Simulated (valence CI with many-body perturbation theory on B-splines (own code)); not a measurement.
**Rn45+: one-electron terms**

Computed by configuration interaction combined with many-body perturbation theory (CI+MBPT): five valence electrons over a frozen Dirac-Fock core [Kr], radial functions for each j: 7 s, 7 p, 8 d, 6 f, 4 g, 1 h, with the one-electron correlation potential Σ1 (screened to all orders), the two-electron term Σ2, the three-electron term Σ3, Breit, model QED; selected single and double excitations, second order for the rest (own B-spline code, finite nucleus).

The last digits are not significant, and no measured levels were compared; by estimate large intervals hold to a few tenths of a per cent, small ones and those within an open d or f shell to about a per cent. The list stops below the first excitations out of the core. Only levels of the ground parity were solved; by the run's estimate the other parity begins above the list, which can be wrong where configurations are misplaced.

These are the spectroscopic orbitals of the CI (the correlating ones are not listed), shaped by the core and the other valence electrons. h is the expectation value of the core's Dirac-Fock operator, without the valence repulsion; Σ1 is computed up to l = 3 at one energy for each symmetry, that of its lowest orbital but kept below the first core excitation, so for empty shells it is not the orbital's own correlation shift; Breit and QED include the response of the core.

```csv
Orbital,h (hartree),Σ1 (cm⁻¹),Breit (cm⁻¹),QED (cm⁻¹),⟨r⟩ (bohr)
5s1/2,-68.282,-12047,9495,7222,0.5759
6s1/2,-44.674,-4847,5054,3906,0.8792
7s1/2,-31.535,-2539,2942,2320,1.250
5p1/2,-65.861,-12331,14541,539,0.5795
6p1/2,-43.357,-5105,7926,303,0.8884
7p1/2,-30.741,-2713,4657,184,1.265
5p3/2,-62.502,-10375,7893,1040,0.6133
6p3/2,-41.56,-4492,4399,586,0.9284
7p3/2,-29.664,-2433,2947,356,1.312
4d3/2,-98.247,-24366,15757,-1311,0.3391
5d3/2,-58.787,-11707,6888,-468,0.6084
6d3/2,-39.53,-5382,3733,-244,0.9387
4d5/2,-96.646,-23190,9724,-490,0.3461
5d5/2,-58.071,-11441,4340,-123,0.6168
6d5/2,-39.138,-5236,2373,-58.8,0.9488
4f5/2,-87.587,-48662,5036,-1210,0.3159
5f5/2,-54.165,-11392,2311,-444,0.6018
4f7/2,-87.128,-41744,1317,-881,0.3188
5f7/2,-53.95,-10922,747,-301,0.6049
5g7/2,-51.05,,-97.1,-208,0.5615
5g9/2,-50.973,,-494,-149,0.5630
```

Among the shells of the start configuration 4d5, Σ1 is largest in size for 4d3/2, where it is 0.11 % of h.

Lowest root of each symmetry, sizes in configuration state functions:

```tsv
J	Parity	Roots	Reference	Variational	Second order	Change by selected CI (cm⁻¹)	Change by second order (cm⁻¹)
1/2	even	4	77	21639	181030	-10765	-24
3/2	even	7	141	25820	419207	-9635	-70
5/2	even	10	183	27083	547456	-9483	-116
7/2	even	7	192	24798	626737	-9424	-206
9/2	even	5	181	24823	671757	-9973	-214
11/2	even	3	150	25004	401418	-9622	-74
13/2	even	1	112	20242	402621	-9684	-30
```

Timing: the calculation behind this took 4.1 min on one thread of Arm Neoverse V1. The host was shared with other jobs.
